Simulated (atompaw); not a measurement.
**PBE PAW (atompaw) dataset for Pd (Z = 46), scalar-relativistic all-electron reference.**

- Element: palladium (Pd)
- Generator: atompaw 4.2.0.5
- Type: PAW
- Functional: PBE
- Relativity: scalar-relativistic
- Frozen core: [Ar] 3d10
- Valence charge: 18
- Reference configuration: 4s2 4p6 4d7 5s0 5p0 (charge +3)
- Partial waves: 4s (bound): rc 1.25 bohr; 5s (bound, empty): rc 1.80 bohr; 4p (bound): rc 1.35 bohr; 5p (bound, empty): rc 1.60 bohr; 4d (bound): rc 1.80 bohr; 4d channel at -2.75 Ry: rc 1.80 bohr
- Local potential: troulliermartins scheme with l = 3 at -0.5 Ry, radius 1.35 bohr
- Core correction: smooth core density matched at 1.20 bohr
- Augmentation charge: sinc compensation charge, radius 1.50 bohr; PAW radius 1.80 bohr; waves and projectors: custom rrkj vanderbiltortho

All-electron outer shells of the reference configuration (PBE, scalar-relativistic, ld1.x):

```tsv
shell	level (eV)	outermost node (bohr)	outermost maximum (bohr)
3d	-367.30	–	0.28
4s	-126.08	0.45	0.85
4p	-91.44	0.46	0.90
4d	-41.64	0.45	1.06
5s	-30.58	1.12	2.16
5p	-23.19	1.24	2.51
```

Task: Does the generator finish with these settings?

Result: No. atompaw 4.2.0.5 stopped with "atompaw: The overlap operator has at least one negative eigenvalue!": the overlap operator built from these waves and projectors is not positive definite.

The atompaw run behind this lasted 4.1 s of wall time on one thread (processor not recorded).
